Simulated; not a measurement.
Basis sets compared for Cu(C2H4)(SH) (C2H5CuS). Charge 0, multiplicity 1. Geometry PBE0-D4/def2-SVP. The program on 4 threads of Arm Neoverse V1 on a shared host; times are rough, and most runs start from earlier orbitals.

```
atom   x (Å)   y (Å)   z (Å)
 Cu1  -0.129  -0.415   0.740
  C2   0.857   0.216  -0.945
  C3  -0.496   0.237  -1.170
  H4   1.398   1.118  -0.641
  H5   1.472  -0.638  -1.246
  H6  -1.006  -0.599  -1.659
  H7  -1.079   1.157  -1.054
  S8  -0.472  -1.158   2.718
  H9  -0.545   0.082   3.257
```

The 6-31G sets use Cartesian d functions. B3LYP takes the VWN-RPA correlation.

Binding counts from free atoms (Cu doublet, C triplet, H doublet, S triplet) in the same basis, without a counterpoise term.

```csv
level,functions,energy (Eh),HOMO (eV),LUMO (eV),binding per atom (eV),wall time
HF/6-31G,70,-2114.7347,-8.46,1.74,2.57,0.4 s
PBE-D4/def2-SVP,102,-2117.0170,-4.89,-2.39,3.77,1 s
B3LYP-D4/6-31G,70,-2117.6702,-6.02,-1.59,3.65,1 s
PBE0-D4/def2-SVP,102,-2117.0613,-5.83,-1.59,3.66,1.4 s
```

Q: Estimate the rows for HF/def2-TZVP, PBE-D4/def2-TZVP, B3LYP-D4/def2-TZVP, PBE0-D4/def2-TZVP (with forces).

A: 
| level | functions | energy (Eh) | HOMO (eV) | LUMO (eV) | binding per atom (eV) | wall time |
| --- | --- | --- | --- | --- | --- | --- |
| HF/def2-TZVP | 174 | -2115.1524 | -8.29 | 1.69 | 2.55 | 1.4 s |
| PBE-D4/def2-TZVP | 174 | -2117.4986 | -5.21 | -2.62 | 3.71 | 1.8 s |
| B3LYP-D4/def2-TZVP | 174 | -2118.0924 | -5.91 | -1.99 | 3.59 | 2.5 s |
| PBE0-D4/def2-TZVP (with forces) | 174 | -2117.5296 | -6.13 | -1.80 | 3.62 | 3.5 s |
